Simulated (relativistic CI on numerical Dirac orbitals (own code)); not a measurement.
Radial parameters of Sg⁹⁶⁺

These numbers are calculated, not measured: Dirac-Coulomb-Breit CI, separate exchange-only KLI orbitals for each configuration, QED by a radiative potential, unscaled Slater integrals (own radial code, finite nucleus).

Slater integrals F^k, G^k are unscaled and averaged over j, outside the closed core 1s2; ζ comes from projecting the Hamiltonian with its Breit term on Σ l·s of the shell.

- 2s2 2p5 3s: ζ(2p) = 4.3619e+07, G^1(2p,3s) = 254490 cm⁻¹; <r>(2p) = 0.04251, <r^2>(2p) = 0.002267, <r>(3s) = 0.1091, <r^2>(3s) = 0.01377 (bohr units).
- 2s2 2p5 3p: ζ(2p) = 4.3626e+07, F^2(2p,3p) = 626720, G^0(2p,3p) = 282200, G^2(2p,3p) = 282830, ζ(3p) = 1.2369e+07 cm⁻¹; <r>(2p) = 0.04252, <r^2>(2p) = 0.002268, <r>(3p) = 0.1122, <r^2>(3p) = 0.01478 (bohr units).
- 2s2 2p5 3d: ζ(2p) = 4.3664e+07, F^2(2p,3d) = 739990, G^1(2p,3d) = 673450, G^3(2p,3d) = 387820, ζ(3d) = 1.4632e+06 cm⁻¹; <r>(2p) = 0.04251, <r^2>(2p) = 0.002268, <r>(3d) = 0.1022, <r^2>(3d) = 0.01205 (bohr units).

Averages of the first 10 configurations, taken without configuration mixing, which lowers the lowest level and can move excited configurations by several eV; other configurations of the list can lie among them:

```
Configuration  Parity  States  Average energy above the lowest level (eV)
      2s2 2p6    even       1                                         2.6
   2s2 2p5 3s     odd      12                                     19365.6
   2s2 2p5 3p    even      36                                     21166.6
   2s2 2p5 3d     odd      60                                     22463.8
    2s 2p6 3s    even       4                                     25654.1
    2s 2p6 3p     odd      12                                     27442.6
   2s2 2p5 4s     odd      12                                     27641.9
   2s2 2p5 4p    even      36                                     28376.3
    2s 2p6 3d    even      20                                     28741.2
   2s2 2p5 4d     odd      60                                     28904.9
```

Timing: the calculation behind this took 2 s (wall time) on one thread (processor not recorded).
